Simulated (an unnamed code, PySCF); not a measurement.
Gas-phase reaction R1 + R2 → P1, each structure at its B3LYP-D3(BJ)/def2-SVP stationary point, reached from a drawn start (curvature not checked).
R1: Cl5Nb (SMILES [Cl][Nb]([Cl])([Cl])([Cl])[Cl]), charge 0, multiplicity 1.
P1, Cl5H3NNb (SMILES [NH3+][Nb-]([Cl])([Cl])([Cl])([Cl])[Cl]) (charge 0, multiplicity 1, Z-matrix in Å and degrees):
```
Nb
Cl 1 2.2859
Cl 1 2.3483 2 98.35
Cl 1 2.3510 2 98.27 3 -90.14
Cl 1 2.3510 2 98.27 3 90.14
Cl 1 2.3540 2 98.10 3 180.00
N 1 2.3562 3 81.14 4 81.79
H 7 1.0223 1 111.05 3 -60.38
H 7 1.0223 8 108.44 4 -146.21
H 7 1.0228 8 108.07 9 -116.92
```
R2, NH3 (SMILES N) (charge 0, multiplicity 1):
| atom | x (Å) | y (Å) | z (Å) |
|---|---|---|---|
| N | 0.0000 | 0.0000 | 0.3063 |
| H | 0.0000 | 0.9375 | -0.1021 |
| H | 0.8119 | -0.4688 | -0.1021 |
| H | -0.8119 | -0.4688 | -0.1021 |

P less R. No zero-point or thermal terms; no spin–orbit coupling.

Cores are frozen in the correlated methods.

The values were computed with the unnamed code (Gaussian orbitals); PySCF for the D3/D4 terms. All values are computed, each at the level named. Elements past Kr take the def2 small-core potentials, without spin–orbit coupling.

```
level                   reaction energy (eV)
----------------------  --------------------
PBE-D4/def2-TZVPP                     -1.155
BLYP/def2-TZVPP                       -0.813
BLYP-D3(BJ)/def2-TZVPP                -1.139
B3LYP-D4/def2-TZVPP                   -1.165
PBE0-D3(BJ)/def2-TZVPP                -1.240
PBE0-D4/def2-TZVPP                    -1.223
MP2/def2-TZVPP                    (withheld)
CCSD/def2-TZVPP                   (withheld)
CCSD(T)/def2-TZVPP                (withheld)
```

Problem. What belongs in the gaps?

Solution. 
- MP2/def2-TZVPP, reaction energy (eV): -1.244
- CCSD/def2-TZVPP, reaction energy (eV): -1.194
- CCSD(T)/def2-TZVPP, reaction energy (eV): -1.215

The unnamed code is an electronic-structure program.
